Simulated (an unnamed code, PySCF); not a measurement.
Constitutional and geometric isomers with formula C5H12. Gas-phase values, no solvent. One relaxed conformer stands for each flexible species; it need not be the lowest. Strings in code marks are SMILES.

Quantity: electronic energy of isomers of C5H12 relative to `CC(C)(C)C`, in eV.

Level 1: frozen-core CCSD(T)/cc-pVDZ // B3LYP-D3(BJ)/def2-TZVP (unnamed code)
Level 2: CAM-B3LYP/cc-pVTZ // B3LYP-D3(BJ)/def2-TZVP (unnamed code)
Level 3: PBE-D3(BJ)/def2-TZVP // B3LYP-D3(BJ)/def2-TZVP (PySCF)
Level 4: B3LYP/6-311+G** // B3LYP-D3(BJ)/def2-TZVP (PySCF)

```
species                                                level 2  level 3  level 4
-----------------------------------------------------  -------  -------  -------
`CCCCC` (C–C–C–C torsion -180°, C–C–C–C torsion 180°)    0.070    0.105    0.042
`CCC(C)C` (C–C–C–C torsion 63°)                          0.072    0.082    0.058
```

Problem. What does level 1 give for each?

Solution. 
- `CCCCC` (C–C–C–C torsion -180°, C–C–C–C torsion 180°): 0.164
- `CCC(C)C` (C–C–C–C torsion 63°): 0.130
